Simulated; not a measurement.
Bk28+, configuration [Xe] 4f14 5d1. Method: non-relativistic Kohn-Sham, LDA (Slater exchange, Perdew-Wang correlation), spin-unpolarised, spherical densities, point nucleus; relativity is left out, which matters for an element this heavy; computed with a radial shooting solver on a logarithmic mesh with Libxc functionals.

Normalised radial functions P(r) = r R(r), r in bohr:

r               4p      4f       5p
0.0008769   0.0035  0.0000   0.0020
0.001005    0.0045  0.0000   0.0026
0.001142    0.0058  0.0000   0.0033
0.001308    0.0076  0.0000   0.0043
0.001487    0.0097  0.0000   0.0055
0.001703    0.0126  0.0000   0.0071
0.001936    0.0161  0.0000   0.0091
0.002218    0.0209  0.0000   0.0117
0.002521    0.0265  0.0000   0.0149
0.002888    0.0342  0.0000   0.0193
0.003283    0.0434  0.0000   0.0244
0.003761    0.0556  0.0000   0.0313
0.004274    0.0700  0.0000   0.0394
0.004897    0.0891  0.0000   0.0501
0.005566    0.1113  0.0000   0.0626
0.006377    0.1404  0.0001   0.0790
0.007247    0.1736  0.0001   0.0976
0.008303    0.2161  0.0002   0.1215
0.009437    0.2635  0.0003   0.1482
0.01081     0.3225  0.0006   0.1813
0.01229     0.3861  0.0009   0.2170
0.01408     0.4617  0.0015   0.2593
0.016       0.5388  0.0025   0.3025
0.01833     0.6241  0.0040   0.3501
0.02083     0.7029  0.0064   0.3939
0.02387     0.7778  0.0102   0.4352
0.02713     0.8309  0.0158   0.4639
0.03108     0.8568  0.0250   0.4767
0.03533     0.8396  0.0380   0.4649
0.04047     0.7632  0.0585   0.4189
0.046       0.6256  0.0867   0.3381
0.0527      0.4032  0.1296   0.2093
0.0599      0.1257  0.1861   0.0501
0.06862    -0.2239  0.2680  -0.1482
0.07799    -0.5723  0.3702  -0.3422
0.08936    -0.9108  0.5094  -0.5243
0.1016     -1.1403  0.6710  -0.6374
0.1164     -1.2237  0.8736  -0.6563
0.1322     -1.1035  1.0868  -0.5528
0.1515     -0.7463  1.3238  -0.3084
0.1722     -0.2206  1.5381   0.0219
0.1973      0.4595  1.7309   0.4143
0.2242      1.1039  1.8548   0.7361
0.2569      1.6629  1.9018   0.9261
0.292       1.9747  1.8541   0.8900
0.3345      2.0314  1.7063   0.5975
0.3802      1.8477  1.4903   0.1234
0.4356      1.4813  1.2073  -0.4831
0.495       1.0744  0.9236  -1.0169
0.5672      0.6739  0.6395  -1.4078
0.6446      0.3827  0.4142  -1.5338
0.7385      0.1810  0.2346  -1.4104
0.8394      0.0767  0.1224  -1.1234
0.9616      0.0256  0.0532  -0.7541
1.093       0.0075  0.0209  -0.4439
1.252       0.0016  0.0064  -0.2115
1.423       0.0003  0.0017  -0.0875
1.63        0.0000  0.0003  -0.0276
1.853       0.0000  0.0001  -0.0074
2.123       0.0000  0.0000  -0.0014

4p: eigenvalue -1892.5 eV, 2 radial nodes at r = 0.0630, 0.180 bohr, <r> = 0.337 bohr, 90 % of the charge inside 0.483 bohr. 4f: eigenvalue -1267.5 eV, 0 radial nodes, <r> = 0.310 bohr, 90 % of the charge inside 0.473 bohr. 5p: eigenvalue -888.87 eV, 3 radial nodes at r = 0.0621, 0.171, 0.391 bohr, <r> = 0.654 bohr, 90 % of the charge inside 0.914 bohr.

Cost: the run behind this took 0.12 s (wall time) on one thread (processor not recorded).
